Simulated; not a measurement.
The numbers below are computed, except where a source is named.
W4+, 70 electrons, occupied as [Xe] 4f14 5d2 (the NIST ground configuration).

Code: a radial shooting solver on a logarithmic mesh with Libxc functionals. Model: scalar-relativistic Kohn-Sham, revPBE, spin-polarised, spherical densities, point nucleus; open shells are filled with parallel spins first (spin-orbit coupling, left out, can overturn this in heavy ions).

Energy parts (eV):
| part | energy |
|---|---|
| total | -439183.90 |
| kinetic | 484029.68 |
| electron-nucleus | -1082950.71 |
| Hartree | 168494.70 |
| exchange-correlation | -8757.56 |

Orbitals (lengths in bohr, moments of r in powers of bohr; r(max) is where P^2 peaks; r(90%) holds 90 % of the orbital's charge):
orbital  occ.  eigenvalue (eV)   r(max)  r(90%)
1s up       1        -69543.80  0.01145  0.0334
1s down     1        -69543.80  0.01145  0.0334
2s up       1        -12039.28  0.06566   0.120
2s down     1        -12039.16  0.06566   0.120
2p up       3        -10532.66  0.05389   0.113
2p down     3        -10532.57  0.05389   0.113
3s up       1        -2806.214   0.1852   0.295
3s down     1        -2806.186   0.1852   0.295
3p up       3        -2360.148   0.1834   0.301
3p down     3        -2360.115   0.1834   0.301
3d up       5        -1847.725   0.1494   0.283
3d down     5        -1847.651   0.1494   0.283
4s up       1        -613.5075   0.4206   0.645
4s down     1        -613.4116   0.4206   0.645
4p up       3        -467.2312   0.4412   0.695
4p down     3        -467.1449   0.4412   0.695
4d up       5        -281.9663   0.4522   0.766
4d down     5        -281.8629   0.4522   0.766
4f up       7         -76.6986   0.4288    1.01
4f down     7         -76.4528   0.4287   0.998
5s up       1        -122.5610   0.9622    1.52
5s down     1        -121.4342   0.9593    1.51
5p up       3         -86.2275    1.088    1.77
5p down     3         -84.7143    1.082    1.77
5d up       2         -44.2370    1.400    2.48
5d down     0         -42.3765    1.390    2.50

The highest occupied level is 5d up at -44.237 eV. For comparison, the ionisation energy in NIST's Atomic Spectra Database is 51.6 eV (semi-empirical). In exact Kohn-Sham theory the highest level is minus the ionisation energy, but local and semilocal functionals leave it too shallow, through self-interaction and a potential that decays too fast; potentials with the right tail come closer. Spin moment in Bohr magnetons: 2. Summed over all electrons, <r^2> = 31.15 bohr^2, which gives a Langevin (diamagnetic) susceptibility term of -24.7 x 10^-6 cm^3/mol.

Timing: the calculation behind this took 0.3 s of wall time on one thread (processor not recorded).
